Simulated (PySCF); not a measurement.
C2H5F2NSi. Atoms are numbered in the order given.

```xyz
11

C     -3.0417    -0.4368     0.1602
N     -1.7287    -0.1646    -0.3634
C     -0.7273    -0.1804     0.4296
Si     0.9364     0.1849    -0.3347
F      1.9416    -1.0507    -0.0493
F      1.5949     1.4677     0.3996
H     -3.0604    -0.6431     1.2498
H     -3.4712    -1.2956    -0.3824
H     -3.6989     0.4207    -0.0613
H     -0.8486    -0.4005     1.5184
H      0.8571     0.4331    -1.7863
```

Geometry: r2SCAN-D4/def2-SVP. The structure was generated by enumeration; whether it is a known compound was not checked. One conformer was computed; it need not be the lowest.

Computed with PySCF with PBE/def2-TZVP.

ESP charges are fitted to the potential on shells at 1.4 to 2.0 van der Waals radii. Atomic charges (e):

```csv
atom,meta-Löwdin,ESP fit,IAO,Löwdin,Mulliken
C1,-0.25,-0.21,-0.32,-0.34,-0.25
N2,-0.18,-0.36,-0.21,0.10,-0.13
C3,-0.25,0.18,-0.31,-0.33,-0.18
Si4,1.27,0.50,1.44,0.08,0.70
F5,-0.47,-0.23,-0.51,0.02,-0.28
F6,-0.47,-0.23,-0.51,0.02,-0.28
H7,0.09,0.08,0.12,0.10,0.09
H8,0.14,0.14,0.17,0.13,0.14
H9,0.14,0.14,0.17,0.13,0.14
H10,0.09,0.05,0.11,0.11,0.08
H11,-0.11,-0.05,-0.14,-0.03,-0.04
```

Q: Give the Mayer and Wiberg (Löwdin basis) orders of the bonds. (Estimate from the structure and the level; the computed values follow.)

A: 
```tsv
bond	Mayer	Wiberg
C1–N2	0.97	1.42
N2–C3	1.87	2.28
C3–Si4	0.96	1.10
Si4–F5	1.15	1.73
Si4–F6	1.15	1.73
C1–H7	0.95	0.91
C1–H8	0.95	0.90
C1–H9	0.95	0.90
C3–H10	0.90	0.86
Si4–H11	0.93	0.91
```
